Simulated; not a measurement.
Reaction (redistribution): `O[Si](Cl)(Br)Br` + `CBF` → `C[Si](O)(Cl)Br` + `FBBr`

Computed with an electronic-structure code on PBE0-D4/def2-TZVP structures; ΔE is electronic, products minus reactants. CCSD(T)/CBS adds triple-zeta CCSD(T) − MP2 to the extrapolated MP2 energy (def2 sets, frozen cores). This one scheme is used for every species. Functionals use def2-TZVPP. B3LYP here is the variant with VWN-RPA as its local correlation; programs differ in this. HSE06 is defined as in plane-wave codes. For Br outer-core shells are correlated without core-valence functions, which leaves a few kJ/mol of doubt a bond. Scalar relativity is left out up to krypton. One conformer a species, not always the lowest.

| level | ΔE (kJ/mol) | difference from CCSD(T)/CBS |
| --- | --- | --- |
| LDA (SPW92) | -6.0 | -2.7 |
| PBE-D4 | -4.7 | -1.4 |
| revPBE-D4 | -4.8 | -1.5 |
| BLYP-D4 | -4.2 | -0.9 |
| r2SCAN-D4 | -5.4 | -2.1 |
| B97M-V | -2.7 | 0.6 |
| PBE0-D4 | -2.9 | 0.4 |
| B3LYP-D4 | -2.5 | 0.8 |
| r2SCANh-D4 | -4.7 | -1.4 |
| r2SCAN0-D4 | -3.8 | -0.5 |
| HSE06-D4 | -2.8 | 0.5 |
| BHLYP-D4 | 0.6 | 3.9 |
| CAM-B3LYP-D4 | -2.9 | 0.4 |
| ωB97X-V | -3.3 | 0.0 |
| ωB97M-V | -2.8 | 0.5 |
| B2PLYP | -5.1 | -1.8 |
| PBE-QIDH | -3.9 | -0.6 |
| PBE | -5.6 | -2.3 |
| revPBE | -5.8 | -2.5 |
| BLYP | -6.3 | -3.0 |
| r2SCAN | -5.3 | -2.0 |
| B3LYP | -4.5 | -1.2 |
| r2SCANh | -4.7 | -1.4 |
| HSE06 | -3.7 | -0.4 |
| BHLYP | -2.7 | 0.6 |
| CAM-B3LYP | -4.0 | -0.7 |
| LC-ωPBE | -2.6 | 0.7 |
| RPA@PBE/def2-TZVPP | -10.6 | -7.3 |
| HF/def2-SVP | -6.5 | -3.2 |
| MP2/def2-SVP | -9.8 | -6.5 |
| CCSD/def2-SVP | -9.5 | -6.2 |
| CCSD(T)/def2-SVP | -10.8 | -7.5 |
| MP2/def2-TZVPP | -6.3 | -3.0 |
| SCS-MP2/def2-TZVPP | -6.1 | -2.8 |
| CCSD/def2-TZVPP | -7.4 | -4.1 |
| HF/def2-QZVPP | -2.0 | 1.3 |
| MP2/def2-QZVPP | -3.1 | 0.2 |
| SCS-MP2/def2-QZVPP | -3.4 | -0.1 |
| HF/CBS(def2) | -1.9 | 1.4 |
| MP2/CBS(def2) | -1.1 | 2.2 |
| CCSD(T)/CBS | -3.3 | 0 |

Largest T1 diagnostic among the species: 0.012.

Leaving LDA and LC-ωPBE aside and taking each functional with its dispersion term where it has one, the values spread over 6.0 kJ/mol, from r2SCAN-D4 to BHLYP-D4. In def2-TZVPP, CCSD(T) changes the Hartree–Fock value by −6.0 kJ/mol (the triples alone add −1.1 kJ/mol) and MP2 changes it by −3.8 kJ/mol. From BLYP to BHLYP (50 % exact exchange), in def2-TZVPP and without D4, ΔE moves by +3.6 kJ/mol.

CCSD(T)/CBS has its own doubt, a few kJ/mol and more with outer-core shells, so smaller differences from it don't rank the levels.

Wall times of runs on species here (4 to 9 atoms): revPBE-D4/def2-TZVPP single point (4 runs), 1.1 to 4 s each on 2 to 4 threads; LC-wPBE/def2-TZVPP single point (2 runs), 1.9 to 3.7 s each on 2 threads; r2SCAN-D4/def2-TZVPP single point (4 runs), 2.3 to 10 s each on 2 to 4 threads; r2SCAN0-D4/def2-TZVPP single point (4 runs), 2 to 12 s each on 2 to 4 threads; CCSD(T)/def2-QZVPP single point (2 runs), 12 to 14 s each on one NVIDIA H100 GPU, with 2 threads; PBE0-D4/def2-TZVP vibrational analysis (4 runs), 48 s to 5.1 min each on 2 to 4 threads. They ran on AMD EPYC 7R13 or Arm Neoverse N1 (where recorded). Some hosts and some GPUs were shared with other jobs. The program was a development build.
